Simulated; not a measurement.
`C[O][AlH][NH2]` + HCl → `C[O][AlH][Cl]` + NH₃  (ligand exchange at the Al–N bond)

Isolated molecules relaxed with PBE0-D4/def2-TZVP; ΔE leaves out vibrations. CBS: MP2 limit from def2 TZ/QZ plus the TZ coupled-cluster correction, frozen cores. This one scheme is used for every species. Each species was taken in one conformer, which may not be the lowest.

`C[O][AlH][NH2]`:

```xyz
10

C     1.295    0.732   -1.289
O     0.296   -0.029   -0.683
Al   -0.430   -0.038    0.840
N    -1.691   -1.232    1.127
H     0.900    1.241   -2.176
H     1.711    1.497   -0.620
H     2.119    0.087   -1.614
H     0.003    0.981    1.966
H    -2.191   -1.330    1.995
H    -2.012   -1.909    0.455
```

HCl:

Z-matrix (Å, degrees):
```
Cl
H 1 1.279
```

`C[O][AlH][Cl]`:

Cartesian coordinates in Å:
```
C -0.199 1.250 -0.258
O -0.526 0.073 0.424
Al 0.044 -1.498 0.475
Cl 1.673 -2.026 -0.735
H 0.062 2.035 0.459
H 0.646 1.114 -0.942
H -1.060 1.595 -0.839
H -0.640 -2.543 1.416
```

NH₃:

```xyz
4

N    -0.019    0.069   -0.272
H    -0.850    0.334    0.242
H     0.103   -0.928   -0.147
H     0.766    0.524    0.177
```

```csv
species,CCSD(T)/CBS(def2) energy (Eh)
`C[O][AlH][NH2]`,-413.63070
HCl,-460.38127
`C[O][AlH][Cl]`,-817.53357
NH₃,-56.50880
```

Question: Work out ΔE.

Answer: ΔE = (-817.53357) + (-56.50880) − (-413.63070) − (-460.38127) = -0.03040 Eh = -79.8 kJ/mol.

Largest T1 diagnostic among the species: 0.011.

From BLYP to BHLYP (50 % exact exchange), in def2-TZVPP and without D4, ΔE moves by −4.4 kJ/mol. In def2-TZVPP, CCSD(T) changes the Hartree–Fock value by +8.4 kJ/mol (the triples alone add −0.0 kJ/mol) and MP2 changes it by +6.0 kJ/mol. Leaving LDA and LC-ωPBE aside and taking each functional with its dispersion term where it has one, the values, not all of them listed here, spread over 6.6 kJ/mol, from r2SCAN0-D4 to CAM-B3LYP-D4. LDA lies +6.9 kJ/mol from PBE without D4.

Wall times of runs on species here (2 to 10 atoms): PBE0-D4/def2-TZVPP single point (4 runs), 0.2 to 5.5 s each; CAM-B3LYP-D4/def2-TZVPP single point (4 runs), 0.25 to 7.5 s each; r2SCAN0-D4/def2-TZVPP single point (4 runs), 0.55 to 6.5 s each; LC-wPBE/def2-TZVPP single point (2 runs), 0.75 to 7.5 s each; PBE0-D4/def2-TZVP vibrational analysis (3 runs), 1.5 to 91 s each; PBE0-D4/def2-TZVP relaxation (4 runs), 0.65 to 83 s each. They ran on 2 threads of AMD EPYC 7R13 (where recorded). Some hosts were shared, and the program was a development build.
